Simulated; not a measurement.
Reactions of C₃H₆OZn (`CC[C](=O)[ZnH]`).

Gas-phase electronic energies from the program, PBE0-D4/def2-TZVP geometries. CBS: MP2 limit from def2 TZ/QZ plus the TZ coupled-cluster correction, frozen cores. This one scheme is used for every species. Functionals use def2-TZVPP. Scalar relativity is left out up to krypton. Each species was taken in one conformer, which may not be the lowest.

```
                                                         reaction  PBE-D4 (kJ/mol)  CCSD(T)/CBS(def2) (kJ/mol)
          `CC[C](=O)[ZnH]` + `C#CCC` → `C#[C][ZnH]` + `CCC(=O)CC`              -69                         -86
`CC[C](=O)[ZnH]` + `[AlH2][SiH3]` → `[AlH2][SiH2][ZnH]` + `CCC=O`              -63                         -61
                   `CC[C](=O)[ZnH]` + H₂O → `CCC(=O)O` + `[ZnH2]`              -58                         -49
      `CC[C](=O)[ZnH]` + `O[SiH2]F` → `F[SiH2][O][ZnH]` + `CCC=O`              -88                        -108
        `CC[C](=O)[ZnH]` + `CB(C)N` → `C[B](C)[ZnH]` + `CCC(N)=O`              103                         115
                   `CC[C](=O)[ZnH]` + CH₄ → `CCC(C)=O` + `[ZnH2]`                2                          -2
          `CC[C](=O)[ZnH]` + `CCOCN` → `NC[O][ZnH]` + `CCC(=O)CC`             -118                        -132
                  `CC[C](=O)[ZnH]` + CH₄ → `[CH3][ZnH]` + `CCC=O`                6                          -1
```

Largest T1 diagnostic: 0.016, for `CC[C](=O)[ZnH]`.

Wall-clock times of runs on species here (3 to 16 atoms): PBE0-D4/def2-TZVPP single point (20 runs), 0.2 to 3.2 s each on 2 to 4 threads, plus one NVIDIA H100 GPU for 2 of the runs; PBE0-D4/def2-TZVP vibrational analysis (16 runs), 0.8 s to 3.2 min each on 2 to 4 threads, plus one NVIDIA H100 GPU for one of the runs. They ran on various AMD EPYC, Arm Neoverse and Intel Xeon processors (where recorded). Some hosts and some GPUs were shared, and the program was a development build.
